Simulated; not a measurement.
Isolated molecules relaxed with PBE0-D4/def2-TZVP; ΔE leaves out vibrations. CCSD(T)/CBS adds triple-zeta CCSD(T) − MP2 to the extrapolated MP2 energy (def2 sets, frozen cores). Functionals use def2-TZVPP. B3LYP here is the variant with VWN-RPA as its local correlation; programs differ in this. Each species was taken in one conformer, which may not be the lowest.

Consider the isomerisation: `OC/C=C/[SiH3]` → `CC[SiH]1CO1`.

`OC/C=C/[SiH3]`:

```xyz
13

O    -2.148    1.772    0.403
C    -1.098    1.112    1.082
C    -0.515    0.002    0.271
C     0.779   -0.132   -0.017
Si    1.462   -1.532   -1.030
H    -1.797    2.107   -0.427
H    -1.549    0.710    1.995
H    -0.307    1.812    1.385
H    -1.241   -0.720   -0.105
H     1.464    0.622    0.374
H     2.180   -1.015   -2.227
H     2.432   -2.335   -0.237
H     0.340   -2.404   -1.467
```

`CC[SiH]1CO1`:

Z-matrix (Å, degrees):
```
C
C 1 1.529
H 1 1.092 2 111.3
H 1 1.092 2 111.2 3 -120.0
H 1 1.093 2 111.5 3 120.1
Si 2 1.858 1 112.9 3 -61.2
H 2 1.094 1 110.8 3 59.8
H 2 1.096 1 110.4 3 177.6
O 6 1.664 2 117.9 1 77.7
C 6 1.805 2 124.4 1 136.6
H 6 1.484 2 113.0 1 -60.9
H 10 1.088 6 122.3 2 161.0
H 10 1.089 6 122.0 2 -0.2
```

Task: Is it downhill or uphill in electronic energy at CCSD(T)/CBS, and by how much? (Estimate.)

Result: Computed: Downhill: ΔE = -70.0 kJ/mol.

Task: What do these levels give: PBE0-D4, r2SCANh-D4, revPBE, BLYP, B3LYP, CCSD(T)/def2-TZVPP? (An estimate is asked.)

Result: the program gave: PBE0-D4 -78.6, r2SCANh-D4 -82.1, revPBE -75.9, BLYP -62.4, B3LYP -63.9, CCSD(T)/def2-TZVPP -67.0 kJ/mol.

Task: What do rigid-rotor, harmonic-oscillator terms from PBE0-D4/def2-TZVP frequencies (298.15 K, 1 bar) make of the CCSD(T)/CBS value? (Estimate.)

Result: Computed: ΔZPE = +11.2 kJ/mol, ΔH = -60.0 kJ/mol, ΔS = -8 J/(mol·K), ΔG = -57.7 kJ/mol.

Largest T1 diagnostic among the species: 0.012.

In def2-TZVPP, CCSD(T) changes the Hartree–Fock value by −27.5 kJ/mol (the triples alone add −1.6 kJ/mol) and MP2 changes it by −40.0 kJ/mol. At CCSD(T), def2-SVP lies +30.6 kJ/mol from the extrapolated value and def2-TZVPP +3.0 kJ/mol.

Wall-clock times of runs on species here (13 atoms): PBE0-D4/def2-TZVPP single point (2 runs), 3.1 to 3.2 s each; r2SCANh-D4/def2-TZVPP single point (2 runs), 5.5 to 6 s each; CCSD(T)/def2-SVP single point (2 runs), 6.5 to 7 s each; PBE0-D4/def2-TZVP relaxation (2 runs), 35 s each; PBE0-D4/def2-TZVP vibrational analysis (2 runs), 3.1 min each; CCSD(T)/def2-TZVPP single point (2 runs), 3.6 to 3.7 min each. They ran on 4 threads of Arm Neoverse V1. The hosts were shared, so the times are rough. The program was a development build.
